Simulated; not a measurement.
Isoelectronic series with 39 electrons, each ion in its NIST ground configuration. All-electron calculation, scalar-relativistic Kohn-Sham, PBEsol, spin-polarised, spherical densities, point nucleus; open shells are filled with parallel spins first (spin-orbit coupling, left out, can overturn this in heavy ions). Program: a radial shooting solver on a logarithmic mesh with Libxc functionals. Total energies (hartree) and mean radii <r> (bohr) (* marks an orbital that is empty in some or all of the ions):

[
 {"ion": "Ru5+", "configuration": "[Kr] 4d3", "E (hartree)": "-4522.62918", "5s up*": "2.216", "4d down*": "1.312", "4d up": "1.308", "4p down": "1.077"},
 {"ion": "In10+", "configuration": "[Kr] 4d3", "E (hartree)": "-5847.59938", "5s up*": "1.607", "4d down*": "0.9424", "4d up": "0.9405", "4p down": "0.8524"},
 {"ion": "Xe15+", "configuration": "[Kr] 4d3", "E (hartree)": "-7361.94606", "5s up*": "1.280", "4d down*": "0.7499", "4d up": "0.7487", "4p down": "0.7079"},
 {"ion": "Pr20+", "configuration": "[Kr] 4d3", "E (hartree)": "-9071.1008", "5s up*": "1.068", "4d down*": "0.6268", "4d up": "0.6260", "4p down": "0.6061"},
 {"ion": "Gd25+", "configuration": "[Kr] 4d3", "E (hartree)": "-10981.7023", "5s up*": "0.9176", "4d down*": "0.5399", "4d up": "0.5393", "4p down": "0.5301"},
 {"ion": "Tm30+", "configuration": "[Kr] 4d3", "E (hartree)": "-13101.6971", "5s up*": "0.8039", "4d down*": "0.4748", "4d up": "0.4744", "4p down": "0.4709"},
 {"ion": "W35+", "configuration": "[Kr] 4d3", "E (hartree)": "-15440.5638", "5s up*": "0.7144", "4d down*": "0.4240", "4d up": "0.4236", "4p down": "0.4234"},
 {"ion": "Au40+", "configuration": "[Kr] 4d3", "E (hartree)": "-18009.6508", "5s up*": "0.6418", "4d down*": "0.3830", "4d up": "0.3828", "4p down": "0.3842"},
 {"ion": "Po45+", "configuration": "[Kr] 4d3", "E (hartree)": "-20822.6588", "5s up*": "0.5814", "4d down*": "0.3493", "4d up": "0.3491", "4p down": "0.3514"},
 {"ion": "Ac50+", "configuration": "[Kr] 4d3", "E (hartree)": "-23896.3361", "5s up*": "0.5302", "4d down*": "0.3210", "4d up": "0.3208", "4p down": "0.3234"},
 {"ion": "Pu55+", "configuration": "[Kr] 4d3", "E (hartree)": "-27251.5069", "5s up*": "0.4860", "4d down*": "0.2968", "4d up": "0.2967", "4p down": "0.2992"},
 {"ion": "Es60+", "configuration": "[Kr] 4d3", "E (hartree)": "-30914.6471", "5s up*": "0.4472", "4d down*": "0.2760", "4d up": "0.2758", "4p down": "0.2781"},
 {"ion": "Rf65+", "configuration": "[Kr] 4d3", "E (hartree)": "-34920.4171", "5s up*": "0.4128", "4d down*": "0.2578", "4d up": "0.2577", "4p down": "0.2595"},
 {"ion": "Mt70+", "configuration": "[Kr] 4d3", "E (hartree)": "-39315.9804", "5s up*": "0.3818", "4d down*": "0.2417", "4d up": "0.2416", "4p down": "0.2429"}
]

Time and hardware: 14 timed runs behind this took 0.2 to 0.29 s of wall time each (median 0.21 s), on one thread (processor not recorded).
